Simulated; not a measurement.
The same ligand exchange along the group Mg, Zn, Cd.

Computed with an electronic-structure code on PBE0-D4/def2-TZVP structures; ΔE is electronic, products minus reactants. CCSD(T)/CBS is the MP2 limit (def2-TZVPP, def2-QZVPP) plus CCSD(T) − MP2 in def2-TZVPP, frozen cores. DFT in def2-TZVPP. Elements past krypton have def2 core potentials. For Cd, Mg outer-core shells are correlated without core-valence functions, which leaves a few kJ/mol of doubt a bond. Scalar relativity is left out up to krypton. Each species was taken in one conformer, which may not be the lowest.

| reaction | MP2/CBS(def2) (kJ/mol) | ωB97X-V (kJ/mol) | HF/CBS(def2) (kJ/mol) | CCSD(T)/CBS(def2) (kJ/mol) |
| --- | --- | --- | --- | --- |
| `[SiH3][O][Mg][O][SiH3]` + `CC#CS` → `CC#CS[SiH3]` + `[OH][Mg][O][SiH3]` | 59 | 61 | 86 | 65 |
| `[SiH3][O][Zn][O][SiH3]` + `CC#CS` → `CC#CS[SiH3]` + `[OH][Zn][O][SiH3]` | 42 | 48 | 76 | 47 |
| `[SiH3][O][Cd][O][SiH3]` + `CC#CS` → `CC#CS[SiH3]` + `[OH][Cd][O][SiH3]` | 40 | 48 | 74 | 45 |

Largest T1 diagnostic: 0.016, for `[OH][Zn][O][SiH3]`.

Wall times of runs on species here: CCSD(T)/def2-TZVPP single point (6 runs), 8 s to 3.5 min each. They ran on 2 to 4 threads of various AMD EPYC and Arm Neoverse processors, plus one NVIDIA H100 GPU for one of the runs. Shared hosts and GPUs; development build.
